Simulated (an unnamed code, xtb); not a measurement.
One start, two levels: VO2F, start shape: T-shaped, trans O/O.

```xyz
4

V      0.0292    -0.4075     0.3740
O      0.6719     0.9548     1.8079
O     -0.6134    -1.7697    -1.0598
F     -0.0877     1.2225    -1.1222
```
Charge 0, spin multiplicity 1.

With GFN2-xTB in xtb 6.7.1 the first stationary point (minimum) lies 7.60 eV below the start; the intended bonds are there, in a shape that is pyramidal, angles summing to 323°; point group Cs.

Task: What does PBE0-D3(BJ)/def2-TZVP, restricted in the unnamed code give from the same start?

Result: The same connectivity: the first stationary point (minimum) lies 10.27 eV below the start; the intended bonds are there, in a shape that is pyramidal, angles summing to 349°; point group Cs.
Distances (Å): V1–O2 1.570, V1–O3 1.570, V1–F4 1.755; angles (°): O2–V1–O3 110.7, O2–V1–F4 119.2, O3–V1–F4 119.2. The run left the plane of its flat start without a push: numerical noise or an electronic solution of lower symmetry broke it. Bonds are judged by distance (1.2 times the sum of covalent radii, 1.32 for bridging hydrogen, 1.5 where pieces are held stiffly; atoms across a flat four-ring of two O, N, S or halogen bridges, and doubly bridged s-block atoms, are not joined).
